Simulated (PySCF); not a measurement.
Input for PySCF:
```python
from pyscf import gto, scf, dft

mol = gto.M(
    atom='''
O     0.00956971    0.00206403    0.11338892
H    -0.05579359    0.76362201   -0.46612807
H    -0.02076411   -0.78013425   -0.44098332
''',
    basis='cc-pvtz',
    verbose=3,
)

mf = dft.RKS(mol)
mf.xc = 'lda,vwn'
mf = mf.density_fit(auxbasis='def2-universal-jkfit')
mf.kernel()
```

Question: What does this run give for the nuclear repulsion energy, total energy, HOMO energy, dipole moment, HOMO-LUMO gap, Mulliken (on the basis functions themselves) charges in atom order?

Answer: 
- nuclear repulsion energy = 9.1695 Eh
- total energy = -75.8983 Eh
- HOMO energy = -6.90 eV
- dipole moment = 1.90 D
- HOMO-LUMO gap = 7.11 eV
- Mulliken (on the basis functions themselves) charges in atom order = O1 -0.43, H2 0.21, H3 0.21
